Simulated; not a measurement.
Program: an electronic-structure code. Geometries: PBE0-D4/def2-TZVP. ΔE: electronic, gas phase. CCSD(T)/CBS is the MP2 limit (def2-TZVPP, def2-QZVPP) plus CCSD(T) − MP2 in def2-TZVPP, frozen cores. Functionals use def2-TZVPP. B3LYP here is the variant with VWN-RPA as its local correlation; programs differ in this. Each species was taken in one conformer, which may not be the lowest.

Reaction (redistribution): `CB(F)[SiH2]O` + `[OH][Al-]1([OH])[O]C(C(F)(F)F)=CC(C(F)(F)F)=[O+]1` → `C[B-]1(F)OC(C(F)(F)F)=CC(C(F)(F)F)=[O+]1` + `O[SiH2][Al]([OH])[OH]`

```csv
level,ΔE (kJ/mol),difference from CCSD(T)/CBS
PBE-D4,59.6,-14.2
r2SCAN-D4,74.2,0.4
PBE0-D4,65.5,-8.3
B3LYP-D4,80.6,6.8
ωB97X-V,71.7,-2.1
ωB97M-V,72.5,-1.3
B2PLYP,76.4,2.6
PBE,58.7,-15.1
r2SCAN,74.0,0.2
PBE0,64.7,-9.1
B3LYP,79.0,5.2
HF/def2-TZVPP,101.5,27.7
MP2/def2-TZVPP,68.5,-5.3
SCS-MP2/def2-TZVPP,74.4,0.6
CCSD/def2-TZVPP,74.6,0.8
CCSD(T)/def2-TZVPP,69.1,-4.7
HF/def2-QZVPP,104.6,30.8
MP2/def2-QZVPP,72.3,-1.5
SCS-MP2/def2-QZVPP,78.3,4.5
HF/CBS(def2),105.0,31.2
MP2/CBS(def2),73.2,-0.6
CCSD/CBS(def2),79.3,5.5
CCSD(T)/CBS,73.8,0
```

Largest T1 diagnostic among the species: 0.015.

In def2-TZVPP, CCSD(T) changes the Hartree–Fock value by −32.4 kJ/mol (the triples alone add −5.4 kJ/mol) and MP2 changes it by −33.0 kJ/mol. From PBE to PBE0 (25 % exact exchange), in def2-TZVPP and without D4, ΔE moves by +6.0 kJ/mol.

CCSD(T)/CBS has its own doubt, a few kJ/mol and more with outer-core shells, so smaller differences from it don't rank the levels.

Wall times of runs on species here (10 to 20 atoms): PBE-D4/def2-TZVPP single point (4 runs), 1.8 to 5 s each on 4 to 11 threads, plus one NVIDIA H100 GPU for 2 of the runs; CCSD(T)/def2-TZVPP single point (4 runs), 1.7 to 2.6 min each on 4 to 11 threads, plus one NVIDIA H100 GPU for 2 of the runs. They ran on AMD EPYC 7R13 or Arm Neoverse V2. The hosts were shared with other jobs. The program was a development build.
